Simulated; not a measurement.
A geometry optimisation was started from the structure below. H8O3Si3 (intended: SMILES O[SiH2]O[SiH2]O[SiH3]), torsions set: O1-Si2-O3-Si4 = 0 deg, Si2-O3-Si4-O5 = -60 deg, O3-Si4-O5-Si6 = -60 deg.

```xyz
14

O      1.7958     1.1707     0.0537
Si     1.8094    -0.4948     0.4733
O      0.5271    -1.3166    -0.3303
Si    -0.2958    -0.1300    -1.2667
O     -0.8986     1.0905    -0.2149
Si    -1.9682     0.2922     0.8705
H      1.8662     1.1800    -0.9340
H      1.7010    -0.6437     1.9343
H      3.0889    -1.0829     0.0504
H     -1.4180    -0.7589    -1.9857
H      0.6404     0.4709    -2.2331
H     -3.0785    -0.3293     0.1304
H     -2.5265     1.2794     1.8061
H     -1.2432    -0.7276     1.6459
```
Charge 0, spin multiplicity 1.

### Question
Describe the outcome of relaxing it with PBE0/def2-TZVP, restricted.

### Answer
After 37 energy evaluations the energy has fallen by 29.9 kcal/mol and the intended bonds are there. The end point (C1): very flat minimum (lowest mode 16 cm⁻¹; its symmetry is not resolved). The set torsions now read -53, -46, -81°.

Final geometry:
```xyz
14

O      2.9788     0.9256     0.1204
Si     2.1816    -0.4994     0.2560
O      0.9071    -0.6028    -0.7578
Si    -0.4751     0.0360    -1.3329
O     -1.4370     0.5502    -0.1273
Si    -2.5322     0.2046     1.0382
H      3.5126     1.0762    -0.6606
H      1.7122    -0.5500     1.6565
H      3.0712    -1.6357    -0.0848
H     -1.1647    -1.0275    -2.1000
H     -0.1593     1.2066    -2.1817
H     -3.2926    -1.0220     0.6805
H     -3.4671     1.3492     1.1618
H     -1.8356    -0.0110     2.3314
```

Another start of this set ends 0.30 kcal/mol lower at this level (same bonds; that end against this one: another conformation, H–Si–O–Si torsions 41/51/57/75/79/162° against 26/38/64/73/94/146°; C1). Bonds are judged by distance (1.2 times the sum of covalent radii, 1.32 for bridging hydrogen, 1.5 where pieces are held stiffly; atoms across a flat four-ring of two O, N, S or halogen bridges, and doubly bridged s-block atoms, are not joined).

The first relaxation and Hessian took about 29 core-minutes (a rough figure).
